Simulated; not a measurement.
Species: Ac6+. Configuration: [Kr] 4d10 4f14 5s2 5p5 5d10 6s2 6p4 (not the ground configuration).

Calculated with a radial shooting solver on a logarithmic mesh with Libxc functionals: scalar-relativistic Kohn-Sham, LDA (Slater exchange, Perdew-Wang correlation), spin-polarised, spherical densities, finite nucleus; open shells are filled with parallel spins first (spin-orbit coupling, left out, can overturn this in heavy ions); Fermi nuclear charge, rms radius 5.6697 fm.

Energy parts (eV):
total: -698371.49
kinetic: 809597.77
electron-nucleus: -1752148.55
Hartree: 255851.25
exchange-correlation: -11671.96

Orbitals (lengths in bohr, moments of r in powers of bohr; r(max) is where P^2 peaks):
orbital  occ.  eigenvalue (eV)       <r^4>      <r>      <r^2>    r(max)
1s up       1        -106988.1   2.339e-07  0.01434  0.0002876  0.008625
1s down     1        -106987.7   2.339e-07  0.01434  0.0002876  0.008625
2s up       1        -19817.59  0.00003254  0.06025   0.004315   0.05084
2s down     1        -19817.38  0.00003254  0.06025   0.004315   0.05084
2p up       3        -16672.23  0.00002866  0.05563   0.003792   0.04304
2p down     3        -16671.96  0.00002866  0.05563   0.003792   0.04304
3s up       1        -4999.159    0.001152   0.1554    0.02765    0.1436
3s down     1        -4998.928    0.001152   0.1554    0.02765    0.1436
3p up       3        -4117.822    0.001341   0.1588    0.02928    0.1455
3p down     3        -4117.572    0.001341   0.1588    0.02928    0.1455
3d up       5        -3309.933    0.001032   0.1442    0.02432    0.1187
3d down     5        -3309.693    0.001031   0.1442    0.02432    0.1187
4s up       1        -1298.115     0.02379   0.3380     0.1289    0.3205
4s down     1        -1297.748     0.02378   0.3379     0.1288    0.3205
4p up       3        -1009.529     0.03258   0.3626     0.1493    0.3410
4p down     3        -1009.135     0.03255   0.3626     0.1492    0.3410
4d up       5        -704.8504     0.04153   0.3773     0.1639    0.3446
4d down     5        -704.4142     0.04146   0.3772     0.1638    0.3446
4f up       7        -376.8419     0.05128   0.3782     0.1682    0.3014
4f down     7        -376.3713     0.05109   0.3779     0.1679    0.3014
5s up       1        -336.1282      0.4452   0.7101     0.5633    0.6720
5s down     1        -334.8141      0.4451   0.7100     0.5632    0.6718
5p up       3        -247.6770      0.7244   0.7970     0.7123    0.7449
5p down     2        -246.3511      0.7238   0.7969     0.7122    0.7449
5d up       5        -150.8975       1.493   0.9386     0.9983    0.8479
5d down     5        -149.5713       1.486   0.9379     0.9965    0.8481
6s up       1        -104.0688       8.603    1.499      2.495     1.412
6s down     1        -102.4011       8.607    1.498      2.492     1.409
6p up       3         -79.8477       15.79    1.743      3.374     1.635
6p down     1         -78.1195       16.07    1.748      3.396     1.635

The highest occupied level is 6p down at -78.119 eV. The electron density at the nucleus is 5.287e+06 e/bohr^3 (large components only). Summed over all electrons, <r^2> = 38.82 bohr^2, which gives a Langevin (diamagnetic) susceptibility term of -30.7 x 10^-6 cm^3/mol.

The run behind this took 0.36 s of wall time on one thread (processor not recorded).
